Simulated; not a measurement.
Basis-set extrapolation for `F[SiH](F)/C=C\[SiH3]` (PBE0-D4/def2-TZVP geometry, frozen core). Multiplicity 1, RHF reference.

```
                      def2-TZVPP   def2-QZVPP
                 HF  -856.238616  -856.270253
    MP2 correlation    -1.059071    -1.147214
CCSD(T) correlation    -1.144322      not run
```

Energies in hartree. Use E(X) = E(∞) + A·exp(−7.88·√X) for Hartree–Fock and E(X) = E(∞) + B·X^(−2.97) for correlation, with X = 3 and 4, and add CCSD(T) minus MP2 of the smaller set to the MP2 limit.

Task: What is the CCSD(T) energy at the basis-set limit?

Result: HF limit: -856.270253 + (-0.031637) × 0.13774 = -856.27461. MP2 limit: -1.147214 + (-0.088143) × 0.74074 = -1.21251. Higher-order term: -1.144322 − (-1.059071) = -0.08525. Total: -857.57237 hartree, 497.4 kJ/mol below CCSD(T)/def2-TZVPP.

Wall times of runs on this molecule (12 atoms): PBE0-D4/def2-TZVPP single point, 1.6 s; PBE0-D4/def2-TZVP relaxation, 27 s. They ran on one NVIDIA H100 GPU, with 2 threads of AMD EPYC 7R13. The hosts and some GPUs were shared with other jobs. The program was a development build.
